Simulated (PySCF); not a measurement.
Isomers of C6H9FOSi, mass 144.041 u with the commonest isotopes. Theory: PBE0/pcSseg-1 in PySCF (dipole) on a GFN2-xTB geometry, gas phase. One conformer each, none proved a minimum here; rigid rotors.

Question: Order these by rotational constant B, largest first.
A. `[CH3:1][C:2]#[C:3][Si@@:4]1([F:5])[CH2:6][CH2:7][CH2:8][O:9]1` with C3–Si4–C6–C7 135°, Si4–C6–C7–C8 -31°, C6–C7–C8–O9 39°, C7–C8–O9–Si4 -28°
B. `[CH:1]#[C:2][C@@H:3]1[CH2:4][O:5][CH2:6][C@@H:7]([F:8])[SiH2:9]1` with C2–C3–C4–O5 176°, C3–C4–O5–C6 76°, C4–O5–C6–C7 -69°, O5–C6–C7–F8 -72°
C. `[CH:1]#[C:2][C@@H:3]1[CH2:4][O:5][CH2:6][C@H:7]([F:8])[SiH2:9]1` with C2–C3–C4–O5 180°, C3–C4–O5–C6 74°, C4–O5–C6–C7 -74°, O5–C6–C7–F8 178°
D. `[CH3:1][C:2]#[C:3][CH2:4][SiH2:5][O:6]/[CH:7]=[CH:8]\[F:9]` with C3–C4–Si5–O6 -177°, C4–Si5–O6–C7 180°, Si5–O6–C7–C8 0°
E. `[CH3:1][CH2:2][O:3][Si@H:4]1[CH:5]=[CH:6][CH:7]=[C:8]1[F:9]` with C1–C2–O3–Si4 -176°, C2–O3–Si4–C5 -173°
F. `[CH3:1][CH2:2][C:3]1=[CH:4][Si@H:5]([F:6])[CH:7]=[CH:8][O:9]1` with C1–C2–C3–C4 106°
G. `[CH3:1][C:2]#[C:3][Si@@H:4]1[O:5][CH2:6][CH2:7][C@@H:8]1[F:9]` with C3–Si4–O5–C6 -107°, Si4–O5–C6–C7 -29°, O5–C6–C7–C8 39°, C6–C7–C8–F9 87°
H. `[CH3:1][SiH2:2][c:3]1[cH:4][cH:5][c:6]([CH2:7][F:8])[o:9]1` with C1–Si2–C3–C4 -59°, C5–C6–C7–F8 -78°

Answer: B (981.4 MHz), C (948.9 MHz), F (904.1 MHz), E (877.5 MHz), G (807.5 MHz), A (761.8 MHz), H (629.1 MHz), D (477.7 MHz).

Question: Order these by radius of gyration √(Σ m r²/M), smallest first.
A. `[CH3:1][SiH2:2][c:3]1[cH:4][cH:5][c:6]([CH2:7][F:8])[o:9]1` with C1–Si2–C3–C4 -59°, C5–C6–C7–F8 -78°
B. `[CH3:1][C:2]#[C:3][CH2:4][SiH2:5][O:6]/[CH:7]=[CH:8]\[F:9]` with C3–C4–Si5–O6 -177°, C4–Si5–O6–C7 180°, Si5–O6–C7–C8 0°
C. `[CH3:1][CH2:2][C:3]1=[CH:4][Si@H:5]([F:6])[CH:7]=[CH:8][O:9]1` with C1–C2–C3–C4 106°
D. `[CH3:1][C:2]#[C:3][Si@@:4]1([F:5])[CH2:6][CH2:7][CH2:8][O:9]1` with C3–Si4–C6–C7 135°, Si4–C6–C7–C8 -31°, C6–C7–C8–O9 39°, C7–C8–O9–Si4 -28°
E. `[CH3:1][C:2]#[C:3][Si@@H:4]1[O:5][CH2:6][CH2:7][C@@H:8]1[F:9]` with C3–Si4–O5–C6 -107°, Si4–O5–C6–C7 -29°, O5–C6–C7–C8 39°, C6–C7–C8–F9 87°
F. `[CH:1]#[C:2][C@@H:3]1[CH2:4][O:5][CH2:6][C@@H:7]([F:8])[SiH2:9]1` with C2–C3–C4–O5 176°, C3–C4–O5–C6 76°, C4–O5–C6–C7 -69°, O5–C6–C7–F8 -72°

Answer: F (2.174 Å), C (2.232 Å), E (2.315 Å), D (2.342 Å), A (2.505 Å), B (2.852 Å).

Question: Order these by out-of-plane moment Σ m c² = (Ia + Ib − Ic)/2, smallest first.
A. `[CH:1]#[C:2][C@@H:3]1[CH2:4][O:5][CH2:6][C@@H:7]([F:8])[SiH2:9]1` with C2–C3–C4–O5 176°, C3–C4–O5–C6 76°, C4–O5–C6–C7 -69°, O5–C6–C7–F8 -72°
B. `[CH3:1][C:2]#[C:3][Si@@:4]1([F:5])[CH2:6][CH2:7][CH2:8][O:9]1` with C3–Si4–C6–C7 135°, Si4–C6–C7–C8 -31°, C6–C7–C8–O9 39°, C7–C8–O9–Si4 -28°
C. `[CH3:1][C:2]#[C:3][CH2:4][SiH2:5][O:6]/[CH:7]=[CH:8]\[F:9]` with C3–C4–Si5–O6 -177°, C4–Si5–O6–C7 180°, Si5–O6–C7–C8 0°
D. `[CH3:1][C:2]#[C:3][Si@@H:4]1[O:5][CH2:6][CH2:7][C@@H:8]1[F:9]` with C3–Si4–O5–C6 -107°, Si4–O5–C6–C7 -29°, O5–C6–C7–C8 39°, C6–C7–C8–F9 87°
E. `[CH:1]#[C:2][C@@H:3]1[CH2:4][O:5][CH2:6][C@H:7]([F:8])[SiH2:9]1` with C2–C3–C4–O5 180°, C3–C4–O5–C6 74°, C4–O5–C6–C7 -74°, O5–C6–C7–F8 178°
F. `[CH3:1][CH2:2][C:3]1=[CH:4][Si@H:5]([F:6])[CH:7]=[CH:8][O:9]1` with C1–C2–C3–C4 106°
G. `[CH3:1][CH2:2][O:3][Si@H:4]1[CH:5]=[CH:6][CH:7]=[C:8]1[F:9]` with C1–C2–O3–Si4 -176°, C2–O3–Si4–C5 -173°
H. `[CH3:1][SiH2:2][c:3]1[cH:4][cH:5][c:6]([CH2:7][F:8])[o:9]1` with C1–Si2–C3–C4 -59°, C5–C6–C7–F8 -78°

Answer: C (6.22 u·Å²), E (22.25 u·Å²), H (34.67 u·Å²), A (38.10 u·Å²), G (38.93 u·Å²), F (44.83 u·Å²), D (54.48 u·Å²), B (73.90 u·Å²).

| SMILES | point group | Ia (u·Å²) | Ib (u·Å²) | Ic (u·Å²) | κ | μa (D) | μb (D) | μc (D) |
| --- | --- | --- | --- | --- | --- | --- | --- | --- |
| CCC1=C[Si@H](F)C=CO1 | C1 | 203.50 | 558.99 | 672.83 | -0.82 | 2.06 | 0.93 | 0.80 |
| CC#C[Si@@H]1OCC[C@@H]1F | C1 | 200.65 | 625.83 | 717.51 | -0.89 | 0.43 | 0.33 | 0.34 |
| C#C[C@@H]1COC[C@@H](F)[SiH2]1 | C1 | 203.81 | 514.98 | 642.59 | -0.77 | 0.57 | 0.35 | 2.11 |
| CC#C[Si@@]1(F)CCCO1 | C1 | 200.47 | 663.37 | 716.03 | -0.94 | 1.07 | 2.54 | 1.54 |
| CCO[Si@H]1C=CC=C1F | C1 | 221.98 | 575.93 | 720.05 | -0.78 | 1.00 | 0.47 | 0.23 |
| C[SiH2]c1ccc(CF)o1 | C1 | 135.18 | 803.39 | 869.24 | -0.97 | 1.51 | 1.28 | 1.56 |
| C#C[C@@H]1COC[C@H](F)[SiH2]1 | C1 | 202.97 | 532.62 | 691.08 | -0.75 | 1.03 | 0.07 | 0.17 |
| CC#CC[SiH2]O/C=C\F | near Cs | 119.58 | 1057.99 | 1165.12 | -0.98 | 0.48 | 0.62 | 0.04 |

Time and hardware: 8 timed runs behind this (PBE0/pcSseg-1 NMR shielding; inputs of 18 atoms) took 29 s to 2.2 min of wall time each (median 81 s), on one thread of various Arm Neoverse and Intel Xeon processors (where recorded). Some hosts were shared with other jobs, which can slow a run.
